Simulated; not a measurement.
A set of 12 reactions (redistribution), with CCSD(T)/CBS values in kJ/mol:

| reaction | ΔE |
| --- | --- |
| `NB[SiH](F)Cl` + `[GeH3][NH][GeH3]` → `F[SiH](Cl)[NH][GeH3]` + `N[BH][GeH3]` | -91.1 |
| `[BH2][Al]([NH2])[SiH3]` + `FBOC[SiH3]` → `[NH2][Al]([SiH3])[CH2][SiH3]` + `BOBF` | -274.6 |
| `C[CH2][Al]([CH3])[Cl]` + `O=C=NB(Cl)Cl` → `[CH3][Al]([Cl])[N]=C=O` + `CCB(Cl)Cl` | -75.4 |
| `C[SiH](N)[InH2]` + `C[Si]1(Cl)C[SiH2]1` → `N[SiH](Cl)[InH2]` + `C[Si]1(C)C[SiH2]1` | -20.6 |
| `[CH3][In]([CH3])[SiH3]` + `F[C@H]1C[Si@@H]1Cl` → `[CH3][In]([F])[SiH3]` + `C[C@H]1C[Si@H]1Cl` | -175.3 |
| `[CH3][In]([CH3])[SiH3]` + `C[SiH2]CF` → `[CH3][In]([CH3])[CH3]` + `FC[SiH2][SiH3]` | 50.0 |
| `C[Si](N)(N)F` + `C=[CH][GaH][Cl]` → `C=C[Si](N)(N)F` + `[CH3][GaH][Cl]` | 4.0 |
| `[OH][AlH][CH2][GeH3]` + `[SH][SnH3]` → `[GeH3][SnH3]` + `[OH][AlH][CH2]S` | 65.8 |
| `O[SiH2][SiH](O)F` + `[O]=[W](=[O])([Cl])[Cl]` → `O[SiH](F)[SiH2]Cl` + `[O]=[W](=[O])([OH])[Cl]` | 10.4 |
| `[CH3][In]([CH3])[SiH3]` + `[CH3][GeH]([NH2])[SH]` → `[CH3][In]([CH3])[SH]` + `[CH3][GeH]([NH2])[SiH3]` | -36.6 |
| `C[Si](N)(N)F` + `C[O][Y]([NH2])[O]C` → `N[Si](N)(N)F` + `C[O][Y]([CH3])[O]C` | 60.1 |
| `[CH3][In]([CH3])[SiH3]` + `[NH2][GeH]1[CH2][SiH2]1` → `[SiH3][GeH]1[CH2][SiH2]1` + `[CH3][In]([CH3])[NH2]` | -36.7 |

Gas-phase electronic energies from the program, PBE0-D4/def2-TZVP geometries. CCSD(T)/CBS adds triple-zeta CCSD(T) − MP2 to the extrapolated MP2 energy (def2 sets, frozen cores). This one scheme is used for every species. DFT in def2-TZVPP. B3LYP here is the variant with VWN-RPA as its local correlation; programs differ in this. def2 core potentials past Kr. For Ga, Ge, In, Sn, W, Y outer-core shells are correlated without core-valence functions, which leaves a few kJ/mol of doubt a bond. Scalar relativity is left out up to krypton. One conformer a species, not always the lowest. Close contacts that the SMILES don't draw, and that count in the energies: H···Si 1.62 Å in `C[Si]1(Cl)C[SiH2]1`; H···Si 1.63 Å in `C[Si]1(C)C[SiH2]1`.

(1) Give the mean, mean absolute and largest difference (level minus CCSD(T)/CBS, kJ/mol) for: PBE-D4, r2SCAN-D4, PBE0-D4, B3LYP-D4, ωB97X-V, ωB97M-V, B2PLYP, PBE, B3LYP, HF/def2-TZVPP, MP2/def2-TZVPP, SCS-MP2/def2-TZVPP, CCSD/def2-TZVPP, MP2/CBS(def2). (Best estimate.)

The largest T1 diagnostic in the set is 0.022, for `[O]=[W](=[O])([OH])[Cl]` (customary mark 0.02).

CCSD(T)/CBS is a level of theory with its own doubt, and the functionals carry their triple-zeta basis error, so these figures describe this set and don't rank the functionals.

## Answers

(1) Computed: 
| level | mean | mean absolute | largest |
| --- | --- | --- | --- |
| PBE-D4 | 3.3 | 7.1 | 16.8 |
| r2SCAN-D4 | 0.9 | 2.7 | 5.8 |
| PBE0-D4 | 2.4 | 5.3 | 10.1 |
| B3LYP-D4 | 1.7 | 4.0 | 8.3 |
| ωB97X-V | 1.8 | 4.3 | 9.4 |
| ωB97M-V | 1.3 | 4.1 | 8.8 |
| B2PLYP | 1.8 | 2.4 | 5.6 |
| PBE | 3.9 | 7.5 | 18.1 |
| B3LYP | 2.6 | 4.8 | 10.1 |
| HF/def2-TZVPP | 1.8 | 5.8 | 17.1 |
| MP2/def2-TZVPP | 1.2 | 3.8 | -14.3 |
| SCS-MP2/def2-TZVPP | 2.4 | 3.2 | 10.6 |
| CCSD/def2-TZVPP | 2.1 | 2.6 | 8.5 |
| MP2/CBS(def2) | -1.0 | 4.4 | -16.8 |

Wall times of runs on species here (5 to 15 atoms): PBE-D4/def2-TZVPP single point (44 runs), 0.9 to 6 s each on 2 to 4 threads, plus one NVIDIA H100 GPU for 4 of the runs; r2SCAN-D4/def2-TZVPP single point (44 runs), 1.6 to 11 s each on 2 to 4 threads, plus one NVIDIA H100 GPU for 4 of the runs; wB97X-V/def2-TZVPP single point (44 runs), 2.2 to 16 s each on 2 to 4 threads, plus one NVIDIA H100 GPU for 4 of the runs; B97M-V/def2-TZVPP single point (33 runs), 2.5 to 19 s each on 2 to 4 threads; PBE0-D4/def2-TZVP relaxation (44 runs), 5.5 s to 2.3 min each on 2 to 4 threads, plus one NVIDIA H100 GPU for 4 of the runs; PBE0-D4/def2-TZVP vibrational analysis (33 runs), 25 s to 6 min each on 2 to 4 threads. They ran on various AMD EPYC, Arm Neoverse and Intel Xeon processors (where recorded). Some hosts and some GPUs were shared, so the times are rough. The program was a development build.
